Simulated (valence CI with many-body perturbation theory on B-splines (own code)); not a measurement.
# Cn XL: one-electron terms

Level of theory: valence CI with perturbative core correlation (CI+MBPT): five valence electrons over a frozen Dirac-Fock core [Xe] 4f14, a basis of 7 s, 7 p, 8 d, 6 f, 4 g, 1 h functions for each j, with the one-electron correlation potential Σ1, the two-electron term Σ2, the three-electron term Σ3, Breit, model QED; selected CI, second order for the rest (own B-spline code, finite nucleus).

The last digits are not significant, and no measured levels were compared; by estimate large intervals hold to a few tenths of a per cent, small ones and those within an open d or f shell to about a per cent. The list stops below the first excitations out of the core. Only levels of the ground parity were solved; by the run's estimate the other parity begins above the list, which can be wrong where configurations are misplaced. The start configuration was taken from a lighter ion of the sequence.

These are the spectroscopic orbitals of the CI (the correlating ones are not listed), shaped by the core and the other valence electrons. h is the expectation value of the core's Dirac-Fock operator, without the valence repulsion; Σ1 is computed up to l = 3 at one energy for each symmetry, that of its lowest orbital but kept below the first core excitation, so for empty shells it is not the orbital's own correlation shift; Breit and QED include the response of the core.

```tsv
Orbital	h (hartree)	Σ1 (cm⁻¹)	Breit (cm⁻¹)	QED (cm⁻¹)	⟨r⟩ (bohr)
6s1/2	-47.065	-16384	9281	6676	0.7372
7s1/2	-31.356	-6615	4989	3624	1.107
8s1/2	-22.442	-3518	2941	2181	1.552
6p1/2	-44.961	-16643	13850	1331	0.7533
7p1/2	-30.186	-7004	7640	746	1.131
8p1/2	-21.721	-3775	4475	455	1.585
6p3/2	-40.636	-10726	5383	1382	0.8402
7p3/2	-27.8	-5048	3128	810	1.232
8p3/2	-20.257	-2864	2339	507	1.703
5d3/2	-59.719	-22031	10923	-1041	0.5159
6d3/2	-37.408	-10628	5075	-353	0.8645
7d3/2	-25.94	-5389	2877	-190	1.280
5d5/2	-58.158	-19685	6673	-374	0.5323
6d5/2	-36.646	-10529	3257	-68.9	0.8841
7d5/2	-25.505	-5382	1925	-31.5	1.303
5f5/2	-50.174	-39018	2964	-1094	0.5486
6f5/2	-32.781	-11569	1625	-456	0.9267
5f7/2	-49.749	-32871	935	-788	0.5554
6f7/2	-32.558	-10959	630	-316	0.9341
5g7/2	-42.089		-287	-609	0.5604
5g9/2	-42.015		-1230	-522	0.5629
```

Among the shells of the start configuration 5d5, Σ1 is largest in size for 5d3/2, where it is 0.17 % of h.

Lowest root of each symmetry, sizes in configuration state functions:

| J | Parity | Roots | Reference | Variational | Second order | Change by selected CI (cm⁻¹) | Change by second order (cm⁻¹) |
| --- | --- | --- | --- | --- | --- | --- | --- |
| 1/2 | even | 4 | 13 | 20124 | 328382 | -24556 | -23 |
| 3/2 | even | 7 | 19 | 26372 | 624572 | -21792 | -49 |
| 5/2 | even | 10 | 24 | 26955 | 844215 | -21249 | -82 |
| 7/2 | even | 7 | 20 | 24792 | 964358 | -20849 | -131 |
| 9/2 | even | 5 | 14 | 25128 | 952161 | -21464 | -130 |
| 11/2 | even | 3 | 7 | 25442 | 886156 | -19721 | -50 |
| 13/2 | even | 1 | 3 | 18212 | 628852 | -18947 | -32 |

The calculation behind this took 4.3 min on one thread of Arm Neoverse V2. The host was shared with other jobs.
